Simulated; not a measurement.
The first iterations of a band of CH3AlCl2 + H2 (9 atoms, charge 0, multiplicity 1).

Theory: RHF/def2-SVP.

| Quantity | Value |
| --- | --- |
| movable images | 7 |
| climbing image | yes |
| spring | 5.0 eV/Å² |
| optimiser | quadratic models (default) |
| start path | straight line |
| force threshold | 0.05 eV/Å |
| iteration limit | 60 |
| end points | relaxed |

Initial state:

```xyz
9
Properties=species:S:1:pos:R:3
Al 0.002 -0.414 0.072
Cl -0.001 -0.906 2.118
C 1.652 -0.059 -0.888
H 2.080 -0.998 -1.255
H 1.488 0.584 -1.755
H 2.400 0.407 -0.244
Cl -1.866 -0.411 -0.894
H -0.234 2.643 0.635
H -0.095 2.394 1.326
```

Final state:

```xyz
9
Properties=species:S:1:pos:R:3
Al 0.071 0.883 -0.504
Cl 0.167 0.072 2.303
C 1.666 -0.127 -1.013
H 1.527 -1.205 -0.895
H 1.908 0.051 -2.067
H 2.542 0.170 -0.429
Cl -1.847 0.074 -0.959
H 0.063 2.394 -0.063
H -0.672 0.927 2.741
```

| iteration | highest image above the first end (eV) | largest band force component (eV/Å) |
| --- | --- | --- |
| 1 | 5.669 | 3.435 |
| 2 | 3.951 | 3.359 |
| 3 | 2.567 | 7.845 |
| 4 | 2.122 | 2.837 |

Does the band converge within its limit, and where does its top end?

It converged. It ended after 12 iterations with the highest image 1.893 eV above the first end. Another band between the same ends (7 images) ends at a top of the same energy, where a vibrational analysis finds 1 clearly imaginary mode. The orbitals stay closed-shell, which can raise the energy where a bond breaks towards radicals; this wasn't checked here.

Run time: 2.3 min on 1 thread of Intel(R) Xeon(R) Platinum 8488C (Sapphire Rapids) (shared host), peak memory 0.19 GiB.
